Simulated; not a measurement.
`BC(F)C[SiH3]` + `BN[SiH2]Cl` → `BN([SiH3])[SiH2]Cl` + `BC(C)F` at 400 K and 1 bar (ligand exchange at the Si–C bond).

Computed with an electronic-structure code on PBE0-D4/def2-TZVP structures; ΔE is electronic, products minus reactants. CBS: MP2 limit from def2 TZ/QZ plus the TZ coupled-cluster correction, frozen cores. Each species was taken in one conformer, which may not be the lowest.

```json
{"species": "`BC(F)C[SiH3]`", "CCSD(T)/CBS energy (Eh)": "-494.54718", "H − E (kJ/mol)": "280.1", "S (J/(mol·K))": "390.9"}
{"species": "`BN[SiH2]Cl`", "CCSD(T)/CBS energy (Eh)": "-831.46864", "H − E (kJ/mol)": "179.9", "S (J/(mol·K))": "353.2"}
{"species": "`BN([SiH3])[SiH2]Cl`", "CCSD(T)/CBS energy (Eh)": "-1121.76437", "H − E (kJ/mol)": "229.3", "S (J/(mol·K))": "419.1"}
{"species": "`BC(C)F`", "CCSD(T)/CBS energy (Eh)": "-204.26990", "H − E (kJ/mol)": "230.0", "S (J/(mol·K))": "326.9"}
```

H − E and S are ideal-gas, rigid-rotor, harmonic terms from PBE0-D4/def2-TZVP, for one conformer and one mirror image of each species. 1 Eh = 2625.50 kJ/mol, R = 8.31446 J/(mol·K).

Task: By hand: ΔE, ΔH, ΔS and ΔG.

Result: ΔE = (-1121.76437) + (-204.26990) − (-494.54718) − (-831.46864) = -0.01845 Eh = -48.4 kJ/mol. Δ(H − E) = 229.3 + 230.0 − 280.1 − 179.9 = -0.7, so ΔH = -49.1 kJ/mol. ΔS = 419.1 + 326.9 − 390.9 − 353.2 = 1.9 J/(mol·K). ΔG = -49.1 − 400 × (1.9)/1000 = -49.9 kJ/mol.

Task: By hand: the equilibrium constant, and the temperature at which ΔG would vanish if ΔH and ΔS stayed fixed.

Result: log₁₀ K = −ΔG/(RT ln 10) = 6.5. ΔH and −TΔS have one sign here, so there is no such temperature. One of them is within its doubt of zero, so this could turn.

The number of gas molecules stays the same, so ΔS is small and ΔH decides. A doubt of 5 kJ/mol in ΔE shifts log₁₀ K by 0.7 here. Other conformers and mirror images would add mixing entropy, several J/(mol·K) or more a flexible species. Modes under 60 cm⁻¹, often nearly free rotors, make the harmonic entropy too high. These are equilibria of isolated gas molecules and say nothing of rates. Largest T1 diagnostic: 0.012 (customary marks: 0.02 for closed shells, 0.045 for open ones).

Wall-clock times of runs on species here (9 to 13 atoms): PBE0-D4/def2-TZVP relaxation (4 runs), 15 to 96 s each; PBE0-D4/def2-TZVP vibrational analysis (4 runs), 60 s to 5.4 min each. They ran on 2 to 4 threads of Arm Neoverse V2 (where recorded). Some hosts were shared, and the program was a development build.
